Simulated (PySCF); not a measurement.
This PySCF input asks for the NMR shieldings of `O=C1OC[C@H](CBr)O[SiH2]1`, C4H7BrO3Si; the geometry comes from GFN2-xTB.

```python
import basis_set_exchange as bse
import numpy as np
from pyscf import gto, dft
from pyscf.prop import nmr

atoms = """
O     1.817230    0.636514    2.321287
C     1.300092    0.606758    1.236991
O     0.142123    1.307661    1.063206
C    -0.453420    1.334166   -0.213809
C    -0.731747   -0.067347   -0.772838
C    -1.553107   -0.878077    0.221783
Br   -1.999731   -2.608986   -0.522372
O     0.468136   -0.722598   -1.069819
Si    1.863630   -0.474567   -0.254787
H     0.191670    1.864181   -0.925585
H    -1.383537    1.893916   -0.090629
H    -1.283456    0.034095   -1.717536
H    -0.984088   -1.061138    1.132880
H    -2.491326   -0.377782    0.456265
H     2.774295    0.289259   -1.100974
H     2.315639   -1.767112    0.224525
"""
names = dict.fromkeys(["O", "C", "Br", "Si", "H"], "pcSseg-1")
basis = {el: gto.basis.parse(bse.get_basis(n, elements=[el], fmt="nwchem")) for el, n in names.items()}
mol = gto.M(atom=atoms, basis=basis, charge=0, verbose=0)
mf = dft.RKS(mol, xc="PBE0")
mf.grids.level = 2
mf.grids.alignment = dft.numint.BLKSIZE   # the property module wants whole blocks of grid points
mf.conv_tol = 1e-9
mf.kernel()

calc = nmr.RKS(mf)   # GIAO
C = mf.mo_coeff
Co = C[:, mf.mo_occ > 0]
resp = mf.gen_response(singlet=True, hermi=2)
def vind(x):   # induced exchange potential for any number of trial vectors
    d = np.einsum("pi,xij,qj->xpq", C, 2 * x.reshape(-1, C.shape[1], Co.shape[1]), Co, optimize=True)
    return np.einsum("xpq,pi,qj->xij", resp(d - d.transpose(0, 2, 1)), C, Co, optimize=True).ravel()
mo1, _ = nmr.rhf.solve_mo1(calc, with_cphf=vind)
sigma = calc.kernel(mo1)
for i, s in enumerate(sigma):   # ppm
    print("%2d %-2s %9.2f" % (i, mol.atom_pure_symbol(i), np.trace(s) / 3))
```

Q: What does it print?

A: 
```
 0 O    -228.87
 1 C       1.15
 2 O      81.69
 3 C     115.78
 4 C     109.20
 5 C     139.26
 6 Br   2354.94
 7 O     300.47
 8 Si    396.98
 9 H      26.99
10 H      27.32
11 H      27.56
12 H      27.98
13 H      28.23
14 H      26.60
15 H      26.67
```

These numbers come from an equivalent density-fitted implementation of the same equations, which agrees with the script to about 0.01 ppm for H and up to a few tenths of a ppm for heavy atoms, so last digits may differ.

Relativistic effects, spin–orbit coupling among them, are left out; they matter for Br and for the light atoms bonded to it.

Size and cost of the density-fitted run: 219 basis functions, 110 s wall time on 1 thread of an Arm Neoverse N1, shared host; peak memory 0.96 GiB.
